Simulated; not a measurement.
All-electron atom: Si2+ in [He] 2s1 2p6 3s2 4s1 (not the ground configuration).

Method: non-relativistic Kohn-Sham, r2SCAN, spin-polarised, spherical densities, point nucleus; open shells are filled with parallel spins first; meta-GGA in the generalised Kohn-Sham scheme; computed with a radial shooting solver on a logarithmic mesh with Libxc functionals.

Energy parts (eV):
| part | energy |
|---|---|
| total | -7684.618 |
| kinetic | 7674.419 |
| electron-nucleus | -17867.691 |
| Hartree | 3025.798 |
| exchange-correlation | -517.144 |

Orbitals (lengths in bohr, moments of r in powers of bohr; <r^-3> diverges for s and p1/2):
orbital  occ.  eigenvalue (eV)    <r^2>  <r^-3>      <r^4>
1s up       1        -1850.373  0.01675       -  0.0007272
1s down     1        -1848.377  0.01677       -  0.0007280
2s up       1        -191.6514   0.3619       -     0.2367
2s down     0        -186.8482   0.3655       -     0.2426
2p up       3        -147.2379   0.3297   51.19     0.2328
2p down     3        -143.1119   0.3327   51.39     0.2392
3s up       1         -37.0563    3.516       -      19.59
3s down     1         -36.8293    3.613       -      20.17
4s up       1         -13.2620    19.23       -      512.7

The highest occupied level is 4s up at -13.262 eV. The configuration is held as typed, so some empty levels lie below it. Spin moment in Bohr magnetons: 2. The density falls to 0.001 e/bohr^3 at r = 4.73 bohr. Virial ratio -V/T = 2.00133. The electron density at the nucleus is 1721 e/bohr^3. Summed over all electrons, <r^2> = 28.74 bohr^2, which gives a Langevin (diamagnetic) susceptibility term of -22.8 x 10^-6 cm^3/mol. The spin density at the nucleus is 65.33 e/bohr^3 (1s 1.86, 2s 61.59, 3s 0.36, 4s 1.52), a Fermi contact field of 3.43e+03 T.

Timing: the calculation behind this took 0.12 s on one thread (processor not recorded).
